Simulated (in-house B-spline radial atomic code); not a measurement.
Checks on a self-consistent run for Cf²⁺, [Rn] 5f9 7g1. Level of theory: Dirac-Hartree-Fock, average of configuration, Fermi nucleus of rms radius 5.84348 fm; calculated with a radial B-spline atomic code at the basis-set limit.

```
orbital        q       ε (Eh)      <1/r>         <r²>  small-component weight
  1s1/2        2  -4998.03059    137.731  0.000218054                 0.14777
  2s1/2        2   -964.83029    35.3551   0.00317498                0.035304
  2p1/2        2   -931.60225    35.3192   0.00215824                 0.03549
  2p3/2        4   -737.88602    24.5174   0.00331315                0.029185
  3s1/2        2   -252.51784     12.771    0.0205708                0.012244
  3p1/2        2   -237.34583    12.6751    0.0183789                0.012207
  3p3/2        4   -191.55619    9.81923    0.0243915                0.010367
  3d3/2        4   -168.03212    9.70187     0.018204                0.010222
  3d5/2        6   -159.16241    9.16466     0.019786                0.009777
  4s1/2        2    -69.18300    5.46689    0.0941064               0.0045293
  4p1/2        2    -62.15813    5.35741    0.0931927               0.0044309
  4p3/2        4    -49.69816     4.4072     0.118379                0.003769
  4d3/2        4    -38.60717     4.2257     0.115993               0.0035397
  4d5/2        6    -36.35743    4.03711     0.123816               0.0033749
  5s1/2        2    -17.15225    2.44021     0.394158               0.0015003
  5p1/2        2    -14.21330    2.32954     0.422723               0.0014028
  5p3/2        4    -11.07221    1.97781     0.534798               0.0011643
  4f5/2        6    -21.73497    3.78031      0.11363               0.0030096
  4f7/2        8    -21.12614    3.70973     0.117292               0.0029414
  5d3/2        4     -6.66619    1.75602     0.657051              0.00095207
  5d5/2        6     -6.18456    1.68165     0.704857               0.0008941
  6s1/2        2     -3.45883    1.02388      1.91895              0.00036672
  6p1/2        2     -2.48626   0.926234      2.31036              0.00030781
  6p3/2        4     -1.92538   0.773479      3.11048              0.00022547
  5f5/2   3.8571     -1.45117    1.20238      1.43847              0.00048983
  5f7/2   5.1429     -1.38636    1.16981      1.52373              0.00046693
  7g7/2  0.44444     -0.09195   0.061522      504.476              2.4699e-06
  7g9/2  0.55556     -0.09196  0.0615493      504.294              2.4722e-06
```

Electron-electron repulsion V_ee = 11607.8721 hartree.

Task: What total energy follows from the eigenvalues?

Result: The eigenvalues count the repulsion twice, so E = Σqε - V_ee = -21450.195 - 11607.872 = -33058.067 hartree; the run printed -33058.067.

Task: Does the Dirac virial theorem hold?

Result: For a point nucleus E = -2c²Σq·w, with w the small-component weight. Here Σq·w = 0.87897 and c = 137.0360, so the ratio E/(-2c²Σq·w) is 1.001388; the finite nucleus accounts for the departure from 1.

Task: What diamagnetic shielding (Lamb formula) and susceptibility (Langevin formula) do the radii give?

Result: σ = (α²/3)Σq<1/r> = 883.883/(3·137.036²) = 15689 ppm, and χ = -0.79199×10⁻⁶·Σq<r²> = -438.3×10⁻⁶ cm³/mol with Σq<r²> = 553.36 bohr². Both are non-relativistic formulas without the paramagnetism of open shells; for so heavy an element the full relativistic shielding is larger by tens of per cent and can be twice as large.

Cost: the run behind this took 7.1 s of wall time on one thread (processor not recorded).
